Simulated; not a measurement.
Reactions of C$_{3}$H$_{10}$BN, SMILES `BN(C)CC`.

Calculated with an electronic-structure code (gas phase, PBE0-D4/def2-TZVP geometries, no zero-point term in ΔE). CCSD(T)/CBS is the MP2 limit (def2-TZVPP, def2-QZVPP) plus CCSD(T) − MP2 in def2-TZVPP, frozen cores. This one scheme is used for every species. For Ga outer-core shells are correlated without core-valence functions, which leaves a few kJ/mol of doubt a bond. Scalar relativity is left out up to krypton. One conformer a species, not always the lowest. Close contacts that the SMILES don't draw, and that count in the energies: S···B 2.10 Å in `B[Si](C)(F)S`.

(1) Order these by ΔE at CCSD(T)/CBS, lowest first. (Best estimate.)
A. `BN(C)CC` + `[SiH3][GaH][SH]` → `B[S][GaH][SiH3]` + `CCNC`
B. `BN(C)CC` + `OCS` → `BSCO` + `CCNC`
C. `BN(C)CC` + `N#CO` → `BOC#N` + `CCNC`
D. `BN(C)CC` + `C=C(S)Cl` → `BSC(=C)Cl` + `CCNC`
E. `BN(C)CC` + `C[SiH2]O` → `CCO[SiH2]C` + `BNC`
F. `BN(C)CC` + `C[SiH](F)S` → `B[Si](C)(F)S` + `CCNC`
G. `BN(C)CC` + `C[SiH](Cl)[Al]([F])[Cl]` → `CCN(C)BCl` + `C[SiH2][Al]([F])[Cl]`

Largest T1 diagnostic: 0.016, for `BOC#N`.

Answers

(1) G (+1.9 kJ/mol), E (+22.2 kJ/mol), C (+30.8 kJ/mol), B (+43.5 kJ/mol), D (+57.2 kJ/mol), A (+73.2 kJ/mol), F (+174.5 kJ/mol).

Wall times of runs on species here: PBE0-D4/def2-TZVP vibrational analysis (14 runs), 22 s to 17 min each. They ran on 2 to 4 threads of various AMD EPYC, Arm Neoverse and Intel Xeon processors (where recorded), plus one NVIDIA H100 GPU for one of the runs. Some shared hosts and GPUs; development build.
